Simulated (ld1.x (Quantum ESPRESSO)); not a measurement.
PBE PAW dataset for Ti, scalar-relativistic all-electron reference.

```
Element                 : Ti (Z = 22)
Generator               : ld1.x (Quantum ESPRESSO) 7.5
Type                    : PAW
Functional              : PBE
Relativity              : scalar-relativistic
Frozen core             : [Ne]
Valence charge          : 12
Reference configuration : 3s2 3p6 3d2 4s2 4p0
Partial waves           : 3s (bound): rcut 1.35, rcutus 1.50 bohr; 4s (bound): rcut 1.35, rcutus 1.50 bohr; 3p (bound): rcut 1.50, rcutus 1.75 bohr; 4p (bound, empty): rcut 1.50, rcutus 1.75 bohr; 3d (bound): rcut 2.20, rcutus 2.65 bohr; 3d channel at 0.05 Ry: rcut 2.20, rcutus 2.65 bohr
Local potential         : all-electron potential smoothed inside 1.65 bohr (lloc = -2)
Core correction         : Bessel-smoothed model core, default radius (core density twice the valence density)
Augmentation charge     : BESSEL, radius 1.55 bohr
```

All-electron outer shells of the reference configuration (PBE, scalar-relativistic, ld1.x):

```csv
shell,level (eV),outermost node (bohr),outermost maximum (bohr)
2s,-536.94,0.09,0.27
2p,-444.26,–,0.22
3s,-62.63,0.40,0.87
3p,-38.86,0.37,0.90
4s,-4.47,1.24,2.92
3d,-4.26,–,0.98
4p,-1.47,1.39,3.80
```

Estimate the cutoffs (Ry, on a coarse ladder) from which the occupation-weighted sum of valence levels, in a spherical-Bessel basis at the reference potential, stays within 10 and 1 mRy of its value at 400 Ry.

30 Ry and 45 Ry.

What does a ghost test show?

No extra level below or beside the all-electron valence levels (s, p, d, f tested).

Is the overlap operator S = 1 + Σ q|β⟩⟨β| positive definite (Bessel basis up to 400 Ry)?

Yes: its lowest eigenvalue is 0.13 (p channel).

Its largest configuration-test error is +115 meV (3s2 3p6 3d0 4s0 4p0). 1 of 7 tests not solved or not reliable. Not counted: 3s2 3p6 3d1 4s0 4p0 (solver errors, printed error -8.5 eV).

Cost: the run behind this needed 3.1 s of wall time on one thread (processor not recorded).
